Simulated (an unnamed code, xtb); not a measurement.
One start relaxed at several levels (xtb for GFN2-xTB, else the unnamed code in def2-TZVP; the unnamed code runs restricted): C2H8Cl2Si2 (intended: SMILES CC[Si]([SiH3])(Cl)Cl), positions of Si3 and Cl5 exchanged.

```xyz
14

C      0.6326    -1.6873     0.4210
C      0.4339    -0.3933     1.2007
Si    -1.0822     2.4424     1.5451
Si    -0.1242     1.3280    -1.6549
Cl    -0.8294     0.7237     0.3773
Cl    -2.6663    -0.2687     0.2107
H      1.0136    -1.4721    -0.5994
H     -0.3233    -2.2479     0.3481
H      1.3752    -2.3240     0.9461
H      1.3996     0.1501     1.2707
H      0.0830    -0.6304     2.2270
H      0.0110     0.1331    -2.5007
H     -1.1019     2.2473    -2.2554
H      1.1784     1.9993    -1.5363
```
Charge 0, spin multiplicity 1.

Bonds are judged by distance (1.2 times the sum of covalent radii, 1.32 for bridging hydrogen, 1.5 where pieces are held stiffly; atoms across a flat four-ring of two O, N, S or halogen bridges, and doubly bridged s-block atoms, are not joined).

| level | first stationary point | lowering from it (kcal/mol) | final structure | point group | Cl–Si bonds (Å) | C–C bonds (Å) | C–Cl bonds (Å) | lowest mode (cm⁻¹) | rough cost (core-s, shared machine) |
|---|---|---|---|---|---|---|---|---|---|
| GFN2-xTB | very flat minimum (lowest mode 20 cm⁻¹; its symmetry is not resolved) | 0.0 | complex of C2H5Cl + ClH3Si2 (closest contact Cl···H 2.7 Å), CCCl.[SiH3][Si]Cl | C1 | 2.114 | 1.513 | 1.786 | 20 | - |
| PBE | very flat minimum (lowest mode 5 cm⁻¹; its symmetry is not resolved) | 0.0 | complex of C2H5 + ClH3Si + ClSi (closest contact C···Cl 2.3 Å) | C1 | 2.058 to 2.073 | 1.487 | - | 5 | 2000 |
| PBE0 | minimum | 0.0 | lost C–Si; formed C–Cl (bonds: 2 Cl–Si, 1 C–C, 1 C–Cl, 5 C–H, 3 H–Si, 1 Si–Si) | C1 | 2.129 to 2.477 | 1.503 | 1.813 | 26 | 3000 |

GFN2-xTB: Another start of this set ends 50.6 kcal/mol lower at this level (the intended structure, SMILES CC[Si]([SiH3])(Cl)Cl; C1).
GFN2-xTB, PBE: Distances between the pieces and their soft modes are only loosely converged.
PBE: Another start of this set ends 121.8 kcal/mol lower at this level (the intended structure, SMILES CC[Si]([SiH3])(Cl)Cl; C1).
PBE0: Another start of this set ends 73.0 kcal/mol lower at this level (the intended structure, SMILES CC[Si]([SiH3])(Cl)Cl; C1).
